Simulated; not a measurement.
Species: the bromine ion Br25+. Configuration: 1s1.75 2s2 2p6 3p0.25 (fractional occupations, a model configuration).

Calculated with a radial shooting solver on a logarithmic mesh with Libxc functionals: Dirac Kohn-Sham, PBE, spin-unpolarised, spherical densities, point nucleus; open shells are shared between the two j in proportion to 2j + 1.

Energy parts (eV):
| part | energy |
|---|---|
| total | -56206.324 |
| kinetic | 57815.064 |
| electron-nucleus | -121272.349 |
| Hartree | 8720.744 |
| exchange-correlation | -1469.784 |

Orbitals (lengths in bohr, moments of r in powers of bohr; r(90%) holds 90 % of the orbital's charge):
[
 {"orbital": "1s1/2", "occ.": "1.75", "eigenvalue (eV)": "-14627.96", "<1/r>": "35.75", "<r^4>": "0.00001537", "r(90%)": "0.0762", "small-component weight": "1.62e-02"},
 {"orbital": "2s1/2", "occ.": "2", "eigenvalue (eV)": "-2895.488", "<1/r>": "8.158", "<r^4>": "0.002728", "r(90%)": "0.285", "small-component weight": "3.34e-03"},
 {"orbital": "2p1/2", "occ.": "2", "eigenvalue (eV)": "-2742.649", "<1/r>": "8.118", "<r^4>": "0.001821", "r(90%)": "0.257", "small-component weight": "3.33e-03"},
 {"orbital": "2p3/2", "occ.": "4", "eigenvalue (eV)": "-2691.954", "<1/r>": "7.855", "<r^4>": "0.001960", "r(90%)": "0.262", "small-component weight": "3.26e-03"},
 {"orbital": "3p1/2", "occ.": "0.0833333", "eigenvalue (eV)": "-1101.531", "<1/r>": "3.241", "<r^4>": "0.07046", "r(90%)": "0.640", "small-component weight": "1.21e-03"},
 {"orbital": "3p3/2", "occ.": "0.166667", "eigenvalue (eV)": "-1089.149", "<1/r>": "3.175", "<r^4>": "0.07373", "r(90%)": "0.647", "small-component weight": "1.19e-03"}
]

The highest occupied level is 3p3/2 at -1089.1 eV. Summed over all electrons, <r^2> = 0.3272 bohr^2, which gives a Langevin (diamagnetic) susceptibility term of -0.259 x 10^-6 cm^3/mol.

Timing: the run behind this needed 0.08 s of wall time on one thread of Arm Neoverse N1. The host was shared, so the time is rough.
